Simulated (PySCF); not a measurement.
Predicted microwave data (PBE0-D3(BJ)/def2-SVP geometry optimisation, gas phase in PySCF) for one isomer of C8H11 (doublet):

| Item | Value |
| --- | --- |
| Rotational constants | A = 4346, B = 1429, C = 1161 MHz |
| Dipole components | \|μa\| = 0.66 D, \|μb\| = 0.41 D, \|μc\| = 0.07 D |
| Inertial defect | -34.55 u·Å² |
| κ | -0.83 |

Task: Which structure is it? (One computed conformer of each.)
A. `CC1=C[C@H]2C[C@@H]1[CH]C2` [radical]
B. `[CH3:1][CH2:2][C:3]1=[CH:4][CH:5][CH:6]=[CH:7][CH2:8]1` (doublet state) with C1–C2–C3–C4 114°
C. `[CH3:1][CH:2][C:3]1=[CH:4][CH2:5][CH:6]=[CH:7][CH2:8]1` (doublet state) with C1–C2–C3–C4 179°
D. `[CH3:1][CH2:2][C:3]1=[CH:4][CH2:5][C:6]=[CH:7][CH2:8]1` (doublet state) with C1–C2–C3–C4 -112°
E. `[CH3:1][CH2:2][C:3]1=[C:4][CH2:5][CH:6]=[CH:7][CH2:8]1` (doublet state) with C1–C2–C3–C4 -3°

Result: B. It is CCC1=C[CH]C=CC1, an asymmetric top, point group C1. The candidates at the same level (rigid rotor, commonest isotopes):

```json
{"SMILES": "CC1=C[C@@H]2C[CH][C@H]1C2", "A (MHz)": "3692", "B (MHz)": "1998", "C (MHz)": "1868", "μa (D)": "0.33", "μb (D)": "0.10", "μc (D)": "0.22", "Δ (u·Å²)": "-119.26", "point group": "C1", "rotor": "asymmetric top"}
{"SMILES": "CCC1=C[CH]C=CC1", "A (MHz)": "4346", "B (MHz)": "1429", "C (MHz)": "1161", "μa (D)": "0.66", "μb (D)": "0.41", "μc (D)": "0.07", "Δ (u·Å²)": "-34.55", "point group": "C1", "rotor": "asymmetric top"}
{"SMILES": "CCC1=[C]CC=CC1", "A (MHz)": "4349", "B (MHz)": "1424", "C (MHz)": "1102", "μa (D)": "0.45", "μb (D)": "0.59", "μc (D)": "0.01", "Δ (u·Å²)": "-12.54", "point group": "near Cs", "rotor": "asymmetric top"}
{"SMILES": "C[CH]C1=CCC=CC1", "A (MHz)": "4454", "B (MHz)": "1432", "C (MHz)": "1105", "μa (D)": "0.16", "μb (D)": "0.15", "μc (D)": "0.06", "Δ (u·Å²)": "-9.30", "point group": "near Cs", "rotor": "asymmetric top"}
{"SMILES": "CCC1=CC[C]=CC1", "A (MHz)": "4096", "B (MHz)": "1461", "C (MHz)": "1174", "μa (D)": "1.16", "μb (D)": "0.22", "μc (D)": "0.15", "Δ (u·Å²)": "-38.90", "point group": "C1", "rotor": "asymmetric top"}
```

`CC1=C[C@@H]2C[CH][C@H]1C2` has C 61 % too high; `C[CH]C1=CCC=CC1` has C 5 % too low; `CCC1=[C]CC=CC1` has C 5 % too low; `CCC1=CC[C]=CC1` has A 6 % too low. No structure here is proved a minimum.

Run times: 5 timed runs behind this (PBE0-D3(BJ)/def2-SVP geometry optimisation; inputs of 19 atoms) took 79 s to 5.9 min of wall time each (median 3 min), on one thread (processor not recorded).
